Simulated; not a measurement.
Neutral tantalum, configuration [Xe] 4f14 5d1.5 6s2 6p1.5 (fractional occupations, a model configuration). All-electron calculation, scalar-relativistic Kohn-Sham, BLYP, spin-unpolarised, spherical densities, finite nucleus; Fermi nuclear charge, rms radius 5.3507 fm. Program: a radial shooting solver on a logarithmic mesh with Libxc functionals.

Normalised radial functions P(r) = r R(r), r in bohr:

```
   r/bohr * 5d, o 6p (the largest magnitude, 0.72, reaches the edge; | marks zero, & curves that meet)
0.0009413                             &
 0.001521                             &
 0.002439                             &
  0.00391                             &
 0.006268                             &
  0.01005                             *o
  0.01624                             *o
  0.02604                             |*o
  0.04174                             | *o
  0.06692                             |o   *
   0.1073                           o |       *
   0.1734                          o  |    *
    0.278                      *      |  o
   0.4457                 *           |   o
   0.7145                        o    |    *
    1.145                     o       |                        *
    1.851                             |     o                    *
    2.968                             |              *   o
    4.758                             |    *           o
    7.628                             |*     o
    12.23                             *o
```

5d: eigenvalue -7.384 eV, 2 radial nodes at r = 0.215, 0.648 bohr, <r> = 2.00 bohr, 90 % of the charge inside 3.15 bohr. 6p: eigenvalue -2.614 eV, 4 radial nodes at r = 0.0803, 0.233, 0.571, 1.56 bohr, <r> = 4.28 bohr, 90 % of the charge inside 6.48 bohr.

The calculation behind this needed 0.15 s on one thread (processor not recorded).
